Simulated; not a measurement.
All-electron atom: Ti IV in [Ne] 3s1 3p6 3d2 (not the ground configuration). Method: scalar-relativistic Kohn-Sham, PBE, spin-polarised, spherical densities, finite nucleus; open shells are filled with parallel spins first; Fermi nuclear charge, rms radius 3.5921 fm; computed with a radial shooting solver on a logarithmic mesh with Libxc functionals.

X-ray form factor f0, the Fourier transform of the density (f0(0) = 19):

sin(theta)/lambda (1/angstrom),f0 (electrons)
0.05,18.756
0.1,18.061
0.15,17.018
0.2,15.760
0.25,14.420
0.3,13.109
0.4,10.834
0.5,9.171
0.6,8.041
0.8,6.685
1,5.730
1.25,4.622
1.5,3.635
2,2.289

Time and hardware: the calculation behind this took 0.14 s of wall time on one thread (processor not recorded).
